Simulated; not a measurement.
Reaction (substitution at a C–O bond): `CBOCO` + `BN` → `BNCO` + `CBO`

Computed with an electronic-structure code on PBE0-D4/def2-TZVP structures; ΔE is electronic, products minus reactants. CBS: MP2 limit from def2 TZ/QZ plus the TZ coupled-cluster correction, frozen cores. This one scheme is used for every species. DFT in def2-TZVPP. B3LYP here is the variant with VWN-RPA as its local correlation; programs differ in this. Each species was taken in one conformer, which may not be the lowest.

```tsv
level	ΔE (kJ/mol)	difference from CCSD(T)/CBS
r2SCAN-D4	-8.9	3.2
B3LYP-D4	-8.2	3.9
ωB97X-V	-8.6	3.5
B2PLYP	-9.1	3.0
r2SCAN	-9.1	3.0
r2SCAN0	-9.9	2.2
LC-ωPBE	-10.5	1.6
HF/def2-SVP	-6.3	5.8
SCS-MP2/def2-TZVPP	-11.4	0.7
HF/CBS(def2)	-4.0	8.1
CCSD(T)/CBS	-12.1	0
```

Largest T1 diagnostic among the species: 0.012.

Leaving LDA and LC-ωPBE aside and taking each functional with its dispersion term where it has one, the values, not all of them listed here, spread over 5.1 kJ/mol, from revPBE-D4 to CAM-B3LYP-D4. In def2-TZVPP, CCSD(T) changes the Hartree–Fock value by −6.8 kJ/mol (the triples alone add −0.3 kJ/mol) and MP2 changes it by −9.5 kJ/mol.

CCSD(T)/CBS has its own doubt, a few kJ/mol and more with outer-core shells, so smaller differences from it don't rank the levels.

Wall-clock times of runs on species here (6 to 12 atoms): revPBE-D4/def2-TZVPP single point (4 runs), 0.55 to 2.1 s each; PBE0-D4/def2-TZVP vibrational analysis (4 runs), 9 s to 2.1 min each. They ran on 2 to 4 threads of Arm Neoverse V1 (where recorded). Some hosts were shared, so the times are rough. The program was a development build.
